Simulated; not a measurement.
Values are calculated unless marked as measured or tabulated.
Species: Rn. Configuration: [Rn].

Code: a radial shooting solver on a logarithmic mesh with Libxc functionals. Model: Dirac Kohn-Sham, PW91, spin-unpolarised, spherical densities, finite nucleus; Fermi nuclear charge, rms radius 5.6915 fm.

Energy parts (eV):
| part | energy |
|---|---|
| total | -642571.12 |
| kinetic | 761167.16 |
| electron-nucleus | -1636920.33 |
| Hartree | 244783.67 |
| exchange-correlation | -11601.62 |

Orbitals (lengths in bohr, moments of r in powers of bohr; <r^-3> diverges for s and p1/2; r(90%) holds 90 % of the orbital's charge):
orbital,occ.,eigenvalue (eV),<r^-3>,r(90%),<r^2>,small-component weight
1s1/2,2,-98362.38,-,0.0277,0.0003154,1.09e-01
2s1/2,2,-17895.56,-,0.0985,0.004698,2.53e-02
2p1/2,2,-17228.41,-,0.0857,0.003277,2.55e-02
2p3/2,4,-14477.31,27710,0.0982,0.004451,2.21e-02
3s1/2,2,-4388.052,-,0.240,0.03039,8.60e-03
3p1/2,2,-4082.976,-,0.231,0.02747,8.56e-03
3p3/2,4,-3460.780,6675,0.255,0.03371,7.57e-03
3d3/2,4,-2961.596,1179,0.229,0.02553,7.46e-03
3d5/2,6,-2831.315,940.7,0.236,0.02721,7.20e-03
4s1/2,2,-1045.680,-,0.511,0.1436,3.03e-03
4p1/2,2,-910.7715,-,0.517,0.1446,2.93e-03
4p3/2,4,-754.3593,1690,0.567,0.1742,2.55e-03
4d3/2,4,-535.0686,274.7,0.583,0.1777,2.34e-03
4d5/2,6,-505.9263,213.8,0.599,0.1875,2.25e-03
4f5/2,6,-219.6820,49.66,0.635,0.1937,1.90e-03
4f7/2,8,-212.6394,46.84,0.644,0.1992,1.86e-03
5s1/2,2,-200.5865,-,1.09,0.6630,8.83e-04
5p1/2,2,-151.6317,-,1.16,0.7405,7.94e-04
5p3/2,4,-118.9160,350.1,1.28,0.9021,6.69e-04
5d3/2,4,-48.6308,42.58,1.56,1.282,4.82e-04
5d5/2,6,-44.2100,32.49,1.62,1.369,4.54e-04
6s1/2,2,-21.7532,-,2.70,3.931,1.68e-04
6p1/2,2,-10.4036,-,3.31,5.699,1.15e-04
6p3/2,4,-6.8387,35.34,3.89,7.757,8.41e-05

The highest occupied level is 6p3/2 at -6.839 eV. The electron density at the nucleus is 3.76e+06 e/bohr^3. The density falls to 0.001 e/bohr^3 at r = 4.58 bohr.

Time and hardware: the calculation behind this took 0.25 s of wall time on one thread (processor not recorded).
